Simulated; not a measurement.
Ds, configuration [Rn] 5f14 6d9 7d1 (a chosen configuration; the ground configuration is not known). All-electron calculation, Dirac Kohn-Sham, PBE, spin-unpolarised, spherical densities, finite nucleus; open shells fill j = l - 1/2 first; Fermi nuclear charge, rms radius 6.05 fm (estimated from 0.836 A^(1/3) + 0.57 fm). Program: a radial shooting solver on a logarithmic mesh with Libxc functionals.

Radial electron density D(r) = 4 pi r^2 rho(r):

| r (bohr) | D(r) (e/bohr) |
|---|---|
| 0.001114 | 73.27 |
| 0.001338 | 87.39 |
| 0.001596 | 102.4 |
| 0.001903 | 118.5 |
| 0.002288 | 136.0 |
| 0.002728 | 152.8 |
| 0.003253 | 168.4 |
| 0.003879 | 181.7 |
| 0.004662 | 191.6 |
| 0.00556 | 196.1 |
| 0.00663 | 195.1 |
| 0.007969 | 188.6 |
| 0.009502 | 179.0 |
| 0.01133 | 169.6 |
| 0.01351 | 164.7 |
| 0.01624 | 168.6 |
| 0.01937 | 181.9 |
| 0.02309 | 200.8 |
| 0.02776 | 217.7 |
| 0.0331 | 221.6 |
| 0.03947 | 210.5 |
| 0.04707 | 192.4 |
| 0.05657 | 183.7 |
| 0.06746 | 195.6 |
| 0.08044 | 217.6 |
| 0.09669 | 223.5 |
| 0.1153 | 198.9 |
| 0.1375 | 165.0 |
| 0.1639 | 155.0 |
| 0.1971 | 170.3 |
| 0.235 | 171.3 |
| 0.2802 | 136.9 |
| 0.3368 | 90.80 |
| 0.4016 | 70.79 |
| 0.4789 | 70.94 |
| 0.5711 | 68.01 |
| 0.6865 | 53.81 |
| 0.8186 | 38.38 |
| 0.9761 | 27.26 |
| 1.173 | 19.50 |
| 1.399 | 13.78 |
| 1.668 | 9.142 |
| 1.989 | 5.612 |
| 2.391 | 3.050 |
| 2.851 | 1.506 |
| 3.4 | 0.6450 |
| 4.087 | 0.2338 |
| 4.873 | 0.09797 |
| 5.811 | 0.07329 |
| 6.929 | 0.08882 |
| 8.329 | 0.1081 |
| 9.932 | 0.1116 |
| 11.84 | 0.09042 |
| 14.24 | 0.05019 |
| 16.98 | 0.02052 |
| 20.24 | 0.005981 |
| 24.14 | 0.001159 |
| 29.01 | 0.0001278 |

D(r) has 6 maxima, at r = 0.00588, 0.0318, 0.0914, 0.217, 0.502, 9.39 bohr, and minima at 0.0138, 0.0557, 0.158, 0.428, 5.67 bohr, inside which lie 2.23, 10.56, 30.23, 63.50, 109.07 electrons.

The run behind this took 0.31 s of wall time on one thread (processor not recorded).
